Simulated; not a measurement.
Stretching the B1–H2 bond in BH5O (SMILES B.O) (multiplicity 1 held, fragments rigid). Energies count from the point at 1.199 Å.
Geometry at that point (charge 0, multiplicity 1):
```xyz
7

B      0.875     0.071     0.378
H      1.255    -1.067     0.382
H      1.392     0.792    -0.436
H      0.662     0.564     1.450
O     -0.731    -0.114    -0.232
H     -0.689    -0.489    -1.122
H     -1.143     0.757    -0.306
```

Signs of static correlation in cc-pVDZ, with CASSCF(2,2), from runs.

```tsv
R (Å)	T1 of restricted CCSD	⟨S²⟩ of UHF	largest double amplitude of restricted CCSD	weight of the CASSCF reference in MRCISD	CASSCF natural occupations
0.959	0.009	0.000	0.033	0.914	1.99 0.01
1.079	0.009	0.000	0.028	0.914	1.99 0.01
1.199	0.009	0.000	0.035	0.914	1.98 0.02
1.319	0.009	0.000	0.037	0.914	1.98 0.02
1.439	0.009	0.000	0.049	0.914	1.97 0.03
1.619	0.010	0.000	0.077	0.915	1.95 0.05
1.799	0.013	0.000	?	0.915	1.93 0.07
2.099	0.019	0.306	0.189	0.916	1.87 0.13
2.398	0.029	0.668	0.251	0.916	1.79 0.21
2.758	0.047	0.866	0.389	0.916	1.64 0.36
3.238	0.077	0.962	?	0.916	1.42 0.58
3.838	0.112	0.995	0.839	0.917	1.21 0.79
```

Q: Some entries are withheld; supply them.

A: 
- 1.799, largest double amplitude of restricted CCSD: 0.108
- 3.238, largest double amplitude of restricted CCSD: 0.584

Doubts at one or more of the structures used: a restricted determinant that unrestricted orbitals would lower (R-CCSD(T)/cc-pVDZ); other coupled-cluster roots lie near (R-CCSD(T)/cc-pVDZ); T1 above 0.05 (R-CCSD(T)/cc-pVDZ, U-CCSD(T)/cc-pVDZ); a spin-contaminated determinant (U-CCSD(T)/cc-pVDZ).
